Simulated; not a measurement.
A set of 12 reactions (atomization), with CCSD(T)/CBS values in kJ/mol:

```
                                             reaction      ΔE
         `CC[Si](O)(O)OC` → 3 C• + 10 H• + 3 O• + Si•  6849.2
     `B[SiH2][SiH](N)F` → B• + F• + 7 H• + N• + 2 Si•  4006.4
     `F[SiH2][SiH]1C[SiH2]1` → C• + F• + 7 H• + 3 Si•  3995.8
               `[F][GeH2][SH]` → F• + Ge• + 3 H• + S•  1759.0
            `[CH3][Ga][SeH]`• → C• + Ga• + 4 H• + Se•  2090.1
       `F[P+](F)(F)[Ag-][Cl]` → Ag• + Cl• + 3 F• + P•  1950.8
                     `[GeH3][TeH]` → Ge• + 4 H• + Te•  1449.8
      `OC([SiH3])BF` → B• + C• + F• + 6 H• + O• + Si•  3985.2
`[CH3][Sn]([Cl])([Cl])[Cl]` → C• + 3 Cl• + 3 H• + Sn•  2575.4
                 `C=C(CC)C(=O)O` → 5 C• + 8 H• + 2 O•  6447.0
      `C#[C][GeH]([CH3])[F]` → 3 C• + F• + Ge• + 5 H•  3922.6
     `C=C1C[Si]1(O)Cl` → 3 C• + Cl• + 5 H• + O• + Si•  4447.9
```

Computed with an electronic-structure code on PBE0-D4/def2-TZVP structures; ΔE is electronic, products minus reactants. CCSD(T)/CBS is the MP2 limit (def2-TZVPP, def2-QZVPP) plus CCSD(T) − MP2 in def2-TZVPP, frozen cores. This one scheme is used for every species, atoms too. DFT in def2-TZVPP. B3LYP here is the variant with VWN-RPA as its local correlation; programs differ in this. Open shells (•) are unrestricted, without spin–orbit coupling. Spin–orbit coupling would lower the free atoms: a little for B, C, Cl, F, O, S, Si; clearly for Ga, Ge, Se; strongly for Sn, Te. Elements past krypton have def2 core potentials. For Ag, Ga, Ge, Se, Sn, Te outer-core shells are correlated without core-valence functions, so the limit isn't a true one: a few kJ/mol of doubt a bond, and 10 to 20 or more in all where bonds break to atoms. Scalar relativity is left out up to krypton. Each species was taken in one conformer, which may not be the lowest.

(1) Give the mean, mean absolute and largest difference (level minus CCSD(T)/CBS, kJ/mol) for: r2SCAN-D4, PBE0-D4, B3LYP-D4, B2PLYP, PBE, r2SCAN, PBE0, B3LYP, HF/def2-TZVPP, MP2/def2-TZVPP, SCS-MP2/def2-TZVPP, SCS-MP2/def2-QZVPP, HF/CBS(def2), MP2/CBS(def2). (Best estimate.)

The largest T1 diagnostic in the set is 0.015, for `F[P+](F)(F)[Ag-][Cl]` (customary mark 0.02).

CCSD(T)/CBS is a level of theory with its own doubt, and the functionals carry their triple-zeta basis error, so these figures describe this set and don't rank the functionals.

## Answers

(1) The calculation gave: 
| level | mean | mean absolute | largest |
| --- | --- | --- | --- |
| r2SCAN-D4 | 7.4 | 15.2 | 38.4 |
| PBE0-D4 | -13.5 | 28.7 | 59.6 |
| B3LYP-D4 | -21.9 | 24.8 | -57.9 |
| B2PLYP | -53.7 | 53.7 | -93.5 |
| PBE | 29.5 | 46.8 | 179.5 |
| r2SCAN | 1.9 | 14.5 | 30.1 |
| PBE0 | -32.6 | 39.2 | -72.3 |
| B3LYP | -58.0 | 58.0 | -100.1 |
| HF/def2-TZVPP | -994.5 | 994.5 | -1842.6 |
| MP2/def2-TZVPP | -33.1 | 38.1 | -85.3 |
| SCS-MP2/def2-TZVPP | -59.7 | 59.7 | -94.1 |
| SCS-MP2/def2-QZVPP | 5.9 | 17.3 | 28.7 |
| HF/CBS(def2) | -987.2 | 987.2 | -1829.9 |
| MP2/CBS(def2) | 65.7 | 70.9 | 146.4 |

Wall times of runs on species here (6 to 17 atoms): PBE0-D4/def2-TZVPP single point (12 runs), 2 to 10 s each on 2 to 4 threads, plus one NVIDIA H100 GPU for 2 of the runs; r2SCAN-D4/def2-TZVPP single point (12 runs), 3.2 to 15 s each on 2 to 4 threads, plus one NVIDIA H100 GPU for 2 of the runs; B3LYP-D4/def2-TZVPP single point (12 runs), 2.6 to 14 s each on 2 to 4 threads, plus one NVIDIA H100 GPU for 2 of the runs; PBE0-D4/def2-TZVP relaxation (12 runs), 14 to 91 s each on 2 to 4 threads, plus one NVIDIA H100 GPU for 2 of the runs; PBE0-D4/def2-TZVP vibrational analysis (8 runs), 48 s to 4.3 min each on 2 to 4 threads, plus one NVIDIA H100 GPU for one of the runs; CCSD(T)/def2-TZVPP single point (12 runs), 10 s to 13 min each on 2 to 4 threads, plus one NVIDIA H100 GPU for 2 of the runs. They ran on various AMD EPYC, Arm Neoverse and Intel Xeon processors (where recorded). Some hosts and some GPUs were shared, so the times are rough. The program was a development build.
